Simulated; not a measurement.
Computed with an electronic-structure code on PBE0-D4/def2-TZVP structures; ΔE is electronic, products minus reactants. CCSD(T)/CBS adds triple-zeta CCSD(T) − MP2 to the extrapolated MP2 energy (def2 sets, frozen cores). This one scheme is used for every species. DFT in def2-TZVPP. Each species was taken in one conformer, which may not be the lowest.

Reaction (cleavage of the Si–B bond): `B[SiH2][SiH3]` + `O=CO` → `O=CO[SiH2][SiH3]` + BH₃

Task: Is it downhill or uphill in electronic energy at CCSD(T)/CBS, and by how much? (Best estimate.)

Result: Computed: Downhill: ΔE = -0.88 eV.

Task: What do these levels give: r2SCAN-D4, CAM-B3LYP-D4, B2PLYP, PBE, revPBE, PBE0, r2SCANh, LC-ωPBE, HF/def2-SVP, HF/def2-TZVPP, MP2/def2-TZVPP, HF/CBS(def2)? (An estimate is asked.)

Result: Computed: r2SCAN-D4 -0.76, CAM-B3LYP-D4 -0.92, B2PLYP -0.88, PBE -0.56, revPBE -0.53, PBE0 -0.65, r2SCANh -0.77, LC-ωPBE -0.76, HF/def2-SVP -0.94, HF/def2-TZVPP -1.06, MP2/def2-TZVPP -0.95, HF/CBS(def2) -1.08 eV.

Largest T1 diagnostic among the species: 0.016.

In def2-TZVPP, CCSD(T) changes the Hartree–Fock value by +0.19 eV (the triples alone add +0.02 eV) and MP2 changes it by +0.11 eV. From PBE to PBE0 (25 % exact exchange), in def2-TZVPP and without D4, ΔE moves by −0.09 eV.

Wall times of runs on species here (4 to 11 atoms): CCSD(T)/def2-SVP single point (4 runs), 0.3 to 4.9 s each; PBE0-D4/def2-TZVP vibrational analysis (4 runs), 3.5 s to 2.7 min each. They ran on 2 to 4 threads of AMD EPYC or Arm Neoverse V1 (where recorded). Some hosts were shared, and the program was a development build.
